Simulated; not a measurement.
Values are calculated unless marked as measured or tabulated.
Species: the phosphorus ion P+. Configuration: [He] 2s2 2p5.5 3s2 3p2 4f0.5 (fractional occupations, a model configuration). Level of theory: scalar-relativistic Kohn-Sham, LDA (Slater exchange, Perdew-Zunger correlation), spin-polarised, spherical densities, point nucleus; open shells are filled with parallel spins first (a radial shooting solver on a logarithmic mesh with Libxc functionals).

Normalised radial functions P(r) = r R(r), r in bohr:

```
   r/bohr * 2p up (the largest magnitude, 1.4, reaches the edge; | marks zero)
 0.004483 *
 0.005177 *
 0.005979 *
  0.00696 *
 0.008039 *
 0.009284 *
  0.01081 *
  0.01248 |*
  0.01441 |*
  0.01678 |*
  0.01938 |*
  0.02256 | *
  0.02606 | *
  0.03009 |  *
  0.03503 |   *
  0.04046 |    *
  0.04672 |      *
  0.05439 |        *
  0.06282 |          *
  0.07255 |            *
  0.08446 |                *
  0.09754 |                    *
   0.1126 |                        *
   0.1311 |                             *
   0.1514 |                                  *
   0.1749 |                                       *
   0.2036 |                                            *
   0.2352 |                                                *
   0.2716 |                                                   *
   0.3162 |                                                      *
   0.3651 |                                                      *
   0.4251 |                                                    *
   0.4909 |                                                 *
   0.5669 |                                           *
     0.66 |                                    *
   0.7622 |                             *
   0.8803 |                      *
    1.025 |               *
    1.184 |         *
    1.367 |     *
    1.591 |  *
    1.838 | *
    2.122 |*
    2.471 *
    2.853 *
    3.295 *
    3.836 *
     4.43 *
    5.117 *
    5.957 *
    6.879 *
    8.008 *
    9.249 *
    10.68 *
    12.43 *
    14.36 *
    16.58 *
    19.31 *
     22.3 *
    25.75 *
    29.98 *
    34.62 *
```

2p up: eigenvalue -151.83 eV, 0 radial nodes, <r> = 0.476 bohr, 90 % of the charge inside 0.793 bohr.

Timing: the calculation behind this took 0.16 s of wall time on one thread (processor not recorded).
